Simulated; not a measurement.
Program: an electronic-structure code.

input.yaml

```yaml
crystal:
  periodic: [false, false, false]
  atoms:
    - { symbol: B, position_ang: [0.44225, -0.937161, 0.020145] }
    - { symbol: S, position_ang: [1.309662, -0.6724, -1.590909] }
    - { symbol: O, position_ang: [0.878008, -0.510639, 1.258299] }
    - { symbol: O, position_ang: [-0.723528, -1.656651, -0.0644] }
    - { symbol: H, position_ang: [-0.771475, 1.728746, -0.904033] }
    - { symbol: "N", position_ang: [-1.431574, 1.619616, -0.123445] }
    - { symbol: H, position_ang: [2.32127, 0.09573, -1.106749] }
    - { symbol: H, position_ang: [1.74424, -0.064843, 1.234415] }
    - { symbol: H, position_ang: [-1.079956, -1.805532, 0.834745] }
    - { symbol: H, position_ang: [-0.843632, 1.51261, 0.712797] }
    - { symbol: H, position_ang: [-1.845166, 0.690425, -0.270866] }
basis:
  gaussian: { orbitals: "6-31G*" }
hamiltonian:
  xc: pbe
  dispersion: d4
neb:
  order_check: false
  images: 0
  f_tol: 0.03
  max_iterations: 8
  climbing: true
  final_atoms:
    - { symbol: B, position_ang: [-0.56008665, -0.5347987, 0.64014373] }
    - { symbol: S, position_ang: [1.95239695, 1.20833411, -1.3778878] }
    - { symbol: O, position_ang: [0.72098885, -0.70460466, 1.13027615] }
    - { symbol: O, position_ang: [-1.43207417, -1.60630485, 0.64229991] }
    - { symbol: H, position_ang: [0.58769214, 1.03167217, -1.24246785] }
    - { symbol: "N", position_ang: [-1.0219709, 0.70700968, 0.04584688] }
    - { symbol: H, position_ang: [2.1261401, -0.04089787, -1.8816267] }
    - { symbol: H, position_ang: [1.31964166, 0.01906348, 0.84190927] }
    - { symbol: H, position_ang: [-0.95066509, -2.40276821, 0.93882495] }
    - { symbol: H, position_ang: [-0.73377748, 1.58469686, 0.47818601] }
    - { symbol: H, position_ang: [-2.0081864, 0.73849899, -0.21550555] }
  initial_path:
    images:
      - { positions_ang: [[0.44225, -0.937161, 0.020145], [1.309662, -0.6724, -1.590909], [0.878008, -0.510639, 1.258299], [-0.723528, -1.656651, -0.0644], [-0.771475, 1.728746, -0.904033], [-1.431574, 1.619616, -0.123445], [2.32127, 0.09573, -1.106749], [1.74424, -0.064843, 1.234415], [-1.079956, -1.805532, 0.834745], [-0.843632, 1.51261, 0.712797], [-1.845166, 0.690425, -0.270866]] }
      - { positions_ang: [[-0.04864295, -0.56890152, 0.25860196], [0.97478356, -0.24603431, -1.67340468], [0.84370244, -0.58252781, 1.28459963], [-0.99413532, -1.53376425, 0.13442801], [-0.14514836, 1.06182768, -1.17115955], [-0.84661063, 1.02362794, -0.03334052], [2.01962111, 0.388586, -1.14937214], [1.48439571, 0.12062276, 1.33297968], [-0.78320345, -2.34030878, 0.60190949], [-0.67136954, 1.77072356, 0.62370044], [-1.83329356, 0.90604973, -0.20894333]] }
      - { positions_ang: [[-0.56008665, -0.5347987, 0.64014373], [1.95239695, 1.20833411, -1.3778878], [0.72098885, -0.70460466, 1.13027615], [-1.43207417, -1.60630485, 0.64229991], [0.58769214, 1.03167217, -1.24246785], [-1.0219709, 0.70700968, 0.04584688], [2.1261401, -0.04089787, -1.8816267], [1.31964166, 0.01906348, 0.84190927], [-0.95066509, -2.40276821, 0.93882495], [-0.73377748, 1.58469686, 0.47818601], [-2.0081864, 0.73849899, -0.21550555]] }
```

Command:

```bash
$ dft run input.yaml --threads 2 --pin off --max-ram 3072MiB --backend cpu --events-out ev --progress --plain --runs-dir out
```

Does this input run?

The program refused the input.

```
Error: 2 input errors — fix all and re-run
  1. invalid value for `neb.images`: must be ≥ 1; got 0
  2. invalid value for `neb.initial_path`: its number of entries is 3 where neb.images is 0 — a listed band holds both endpoints and every movable image in path order, neb.images + 2 = 2 entries, and is never re-spaced: set neb.images to 1, or list 2 entries
```

Timing: a run of the PBE-D4/6-31G* path search behind this (11 atoms in its input) lasted 0.02 s of wall time on 2 threads of Intel Xeon 6975P-C (Granite Rapids). The host was shared, and the program was a development build.
